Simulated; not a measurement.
Several settings on one geometry of MgMe(SeMe) (C2H6MgSe) (that of the charge 0 singlet, PBE0-D4/def2-SVP). The program on 4 threads of Arm Neoverse V2 on a shared host; times are rough.

```
atom    x (Å)    y (Å)    z (Å)
 Mg1   0.2519  -0.9214   0.1899
  C2   0.4926  -1.3904   2.2104
  H3  -0.4759  -1.4618   2.7339
  H4   1.0942  -0.6315   2.7391
  H5   1.0050  -2.3588   2.3424
 Se6  -0.0273  -0.3875  -2.1772
  C7  -0.5137   1.5159  -2.0110
  H8  -1.4245   1.6523  -1.4137
  H9  -0.7100   1.8771  -3.0291
 H10   0.3078   2.1060  -1.5847
```

Totals from different functionals, basis sets or treatments of relativity can't be compared as stabilities.

The 6-31G sets use Cartesian d functions.

Give the basis size and estimate the energy, ⟨S²⟩ and time of these runs.

```
run                 method  charge    state                                                                                                                         further keys
  1  RKS B3LYP5/def2-mTZVP       0  singlet                                                                                         scf: {lower_state_search: off}; forces asked
  2       RKS B97M-V/6-31G       0  singlet  final_grid: {core_spheres: 8, valence_spheres: 7, degree: 23}; pseudopotentials: {relativity: none}; scf: {lower_state_search: off}
  3  RKS revPBE0/def2-TZVP       0  singlet                                                                                          scf: {omitted_lower_state_checks: [starts]}
```


```json
{"run": "1", "functions": "106", "energy (Eh)": "-2681.3141", "⟨S²⟩": "–", "wall time": "1.1 s"}
{"run": "2", "functions": "72", "energy (Eh)": "-2680.5894", "⟨S²⟩": "–", "wall time": "1.2 s"}
{"run": "3", "functions": "178", "energy (Eh)": "-2681.2777", "⟨S²⟩": "–", "wall time": "1.8 s"}
```
